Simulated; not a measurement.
Bh, 107 electrons, occupied as [Rn] 5f14 6d4 7s2 7d1 (not the ground configuration). Method: scalar-relativistic Kohn-Sham, BLYP, spin-polarised, spherical densities, point nucleus; open shells are filled with parallel spins first (spin-orbit coupling, left out, can overturn this in heavy ions); computed with a radial shooting solver on a logarithmic mesh with Libxc functionals.

Unscreened Slater integrals over Kohn-Sham orbitals (cm^-1). They are taken over the spin-up orbitals.

\begin{tabular}{lr}
integral & value \\ \hline
F0(7d,7d) & 19122 \\
F2(7d,7d) & 10269 \\
F4(7d,7d) & 6780.1 \\
F0(7d,6d) & 24696 \\
F2(7d,6d) & 2545.5 \\
F4(7d,6d) & 803.93 \\
G0(7d,6d) & 428.18 \\
G2(7d,6d) & 516.22 \\
G4(7d,6d) & 409.02 \\
F0(7d,7s) & 24487 \\
G2(7d,7s) & 495.51 \\
F0(7d,5f) & 25093 \\
F2(7d,5f) & 840.19 \\
F4(7d,5f) & 280.67 \\
G1(7d,5f) & 203.09 \\
G3(7d,5f) & 181.27 \\
G5(7d,5f) & 145.63 \\
F0(6d,6d) & 97482 \\
F2(6d,6d) & 51295 \\
F4(6d,6d) & 34008 \\
F0(6d,7s) & 82374 \\
G2(6d,7s) & 31315 \\
F0(6d,5f) & 123180 \\
F2(6d,5f) & 35266 \\
F4(6d,5f) & 17400 \\
G1(6d,5f) & 13715 \\
G3(6d,5f) & 11549 \\
G5(6d,5f) & 9083.7 \\
F0(7s,7s) & 74295 \\
F0(7s,5f) & 94667 \\
G3(7s,5f) & 4368.5 \\
F0(5f,5f) & 238680 \\
F2(5f,5f) & 120420 \\
F4(5f,5f) & 79658 \\
F6(5f,5f) & 58930 \\
\end{tabular}

Derived for the open shells (J is the average intra-shell exchange parameter used in DFT+U). 6d: Racah B = F2/49 - 5 F4/441 = 661.3 cm^-1, C = 35 F4/441 = 2699 cm^-1, C/B = 4.08, F4/F2 = 0.663, J = (F2 + F4)/14 = 6093 cm^-1. 7d: Racah B = F2/49 - 5 F4/441 = 132.7 cm^-1, C = 35 F4/441 = 538.1 cm^-1, C/B = 4.06, F4/F2 = 0.660, J = (F2 + F4)/14 = 1218 cm^-1.

Cost: the calculation behind this took 0.53 s on one thread (processor not recorded).
